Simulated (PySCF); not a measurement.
tert-Butylamine, C$_{4}$H$_{11}$N, triplet, at the geometry of the source list (a higher spin typed on purpose: for a closed-shell molecule this is an excited state); PySCF with HF/3-21G.

Starting point, a job that works:

PySCF was given this input:
```python
from pyscf import gto, scf

mol = gto.M(
    atom='''
C     0.083100    1.165500   -0.870600
C    -0.084000   -0.014600    0.101200
C    -0.458900   -1.276500   -0.678300
C     1.221100   -0.242700    0.866200
N    -1.136000    0.222500    1.086700
H     0.871300    0.959300   -1.589900
H     0.342700    2.072800   -0.327200
H    -0.842200    1.343600   -1.416500
H    -0.597700   -2.103600    0.011800
H     0.322300   -1.533200   -1.388300
H    -1.387700   -1.124500   -1.223500
H     1.094300   -1.062300    1.567300
H     1.494200    0.649100    1.425900
H     2.028800   -0.483000    0.180600
H    -0.926200    1.052000    1.632600
H    -2.025200    0.375600    0.622200
''',
    basis='3-21g',
    charge=0,
    spin=2,
    verbose=4,
)

mf = scf.UHF(mol)
mf.kernel()
```

It converges to -210.88319 Eh.

Edit:
```diff
     atom='''
-C     0.083100    1.165500   -0.870600
-C    -0.084000   -0.014600    0.101200
-C    -0.458900   -1.276500   -0.678300
-C     1.221100   -0.242700    0.866200
-N    -1.136000    0.222500    1.086700
-H     0.871300    0.959300   -1.589900
-H     0.342700    2.072800   -0.327200
-H    -0.842200    1.343600   -1.416500
-H    -0.597700   -2.103600    0.011800
-H     0.322300   -1.533200   -1.388300
-H    -1.387700   -1.124500   -1.223500
-H     1.094300   -1.062300    1.567300
-H     1.494200    0.649100    1.425900
-H     2.028800   -0.483000    0.180600
-H    -0.926200    1.052000    1.632600
-H    -2.025200    0.375600    0.622200
+C     0.08310000    1.16550000   -0.87060000
+C    -0.08400000   -0.01460000    0.10120000
+C    -0.45890000   -1.27650000   -0.67830000
+C     1.22110000   -0.24270000    0.86620000
+N    -1.13600000    0.22250000    1.08670000
+H     0.87130000    0.95930000   -1.58990000
+H     0.19992000    1.57378500   -0.62607000
+H    -0.84220000    1.34360000   -1.41650000
+H    -0.59770000   -2.10360000    0.01180000
+H     0.32230000   -1.53320000   -1.38830000
+H    -1.38770000   -1.12450000   -1.22350000
+H     1.09430000   -1.06230000    1.56730000
+H     1.49420000    0.64910000    1.42590000
+H     2.02880000   -0.48300000    0.18060000
+H    -0.92620000    1.05200000    1.63260000
+H    -2.02520000    0.37560000    0.62220000
 ''',
```

Question: What happens when this is run?

Answer: Atom 7 was placed far too close to atom 1. The run ends without an error, but with the wrong result: -209.86412 Eh against -210.88319 Eh for the correct input (639.5 kcal/mol). Signs: nuclear repulsion 205.01 Eh in place of 200.47 Eh.

Edit:
```diff
     spin=2,
+    max_memory=4,
 )
```

Question: Predict the outcome of the edited job.

Answer: max_memory was typed in GB, but PySCF reads MB. The program accepts it and gives the same energy as the correct input, -210.88319 Eh, so here the slip does no harm to the result, but the run is slower (roughly 6 s against 1 s).

Edit:
```diff
     charge=0,
-    spin=2,
 )
```

Question: Predict the outcome of the edited job.

Answer: spin was left out for an open shell. The run ends without an error, but with the wrong result: -211.14978 Eh against -210.88319 Eh for the correct input (-167.3 kcal/mol). Signs: electrons (alpha, beta) 21, 21 in place of 22, 20; <S^2> 0.00 in place of 2.01.
